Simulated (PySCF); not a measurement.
These compounds are isomers of formula C₇H₆F₃P.

A. `InChI=1S/C7H6F3P/c1-5-3-2-4-6(11-5)7(8,9)10/h2-4H,1H3`
B. `C1(C(F)(F)F)=CPC=C1C=C`
C. SMILES Cc1ccc(C(F)(F)F)pc1
D. `C=CP(C#CC)C(F)=C(F)F`
E. SMILES FC(=C(P1C(C=C)=C1C)F)F

Spectrum 1. $^{1}$H NMR (300 MHz, computed): δ 6.40 (m, 1H), 6.34 (m, 1H), 6.23 (m, 1H), 2.27 (s, 3H). $^{13}$C{$^{1}$H} NMR (computed): δ 170.7 (C), 142.6 (C), 140.5 (CH), 133.0 (CH2), 117.4 (C), 76.7 (C), 6.1 (CH3).

Spectrum 2. $^{1}$H NMR (300 MHz, computed): δ 8.34 (m, 1H), 8.19 (m, 1H), 7.97 (m, 1H), 2.99 (m, 3H). $^{13}$C{$^{1}$H} NMR (computed): δ 181.1 (C), 170.4 (C), 141.5 (CH), 137.0 (CH), 135.6 (CH), 135.2 (C), 27.9 (CH3).

Spectrum 3. $^{1}$H NMR (300 MHz, computed): δ 7.60 (m, 1H), 7.21 (m, 1H), 7.14 (m, 1H), 6.20 (m, 1H), 5.69 (m, 1H), 5.33 (m, 1H). $^{13}$C{$^{1}$H} NMR (computed): δ 157.1 (C), 149.6 (C), 147.5 (CH), 139.0 (CH), 135.9 (CH), 131.2 (C), 125.8 (CH2).

Spectrum 4. $^{1}$H NMR (300 MHz, computed): δ 7.28 (m, 1H), 6.22 (m, 1H), 6.15 (m, 1H), 2.71 (m, 3H). $^{13}$C{$^{1}$H} NMR (computed): δ 172.1 (C), 139.5 (C), 136.3 (CH2), 131.7 (C), 128.8 (CH), 124.1 (C), 16.8 (CH3).

Spectrum 5. $^{1}$H NMR (300 MHz, computed): δ 9.05 (m, 1H), 8.46 (m, 1H), 7.78 (m, 1H), 2.72 (s, 3H). $^{13}$C{$^{1}$H} NMR (computed): δ 166.7 (C), 163.9 (CH), 151.5 (C), 140.0 (CH), 136.1 (CH), 135.4 (C), 27.7 (CH3).

A single conformation, in vacuum, no relativistic terms, fast rotation and ring inversion assumed for equivalent nuclei. Coordinates at the GFN2-xTB level; GIAO PBE0/pcSseg-1 shieldings; PySCF 2.14.

References, each an isolated molecule treated in the same way: $^{1}$H (31.72 ppm), $^{13}$C (186.93 ppm) vs TMS. Splittings of carbon signals by F and P are missing where no couplings were computed. Where no couplings were computed, multiplicities follow the n + 1 count of equivalent neighbours, and m marks all less simple cases (inequivalent or close neighbours, rings, F or P nearby). Shifts are as computed. Against solution values, carbons near 30 ppm lie about +3 ppm off and those near 130 ppm about +5 ppm. Of 1211 compounds with measured shifts, 218 miss one by over three times the rms of a fit or turn the order of signals round; such compounds aren't used in these exercises.

Problem. Match each spectrum to its structure.

Solution. 1–D, 2–A, 3–B, 4–E, 5–C.

- Spectrum 1 (D): 7 $^{13}$C signals; δC 142.6 is a fully substituted alkene carbon; δC 140.5 is an alkene CH.
- Spectrum 2 (A): 7 $^{13}$C signals; δC 137.0 is an aromatic CH; δC 135.6 is an aromatic CH.
- Spectrum 3 (B): 7 $^{13}$C signals; δC 139.0 is an alkene CH; δC 131.2 is a CF3 carbon.
- Spectrum 4 (E): 7 $^{13}$C signals; δC 139.5 is a fully substituted alkene carbon; δC 136.3 is a terminal =CH2 carbon.
- Spectrum 5 (C): 7 $^{13}$C signals; δC 136.1 is an aromatic CH; δC 135.4 is a CF3 carbon.

Run times: 5 timed runs behind this (PBE0/pcSseg-1 NMR shielding; inputs of 17 atoms) needed 46 s to 2.6 min of wall time each (median 61 s), on one thread of various Arm Neoverse and Intel Xeon processors (where recorded). Some hosts were shared with other jobs.
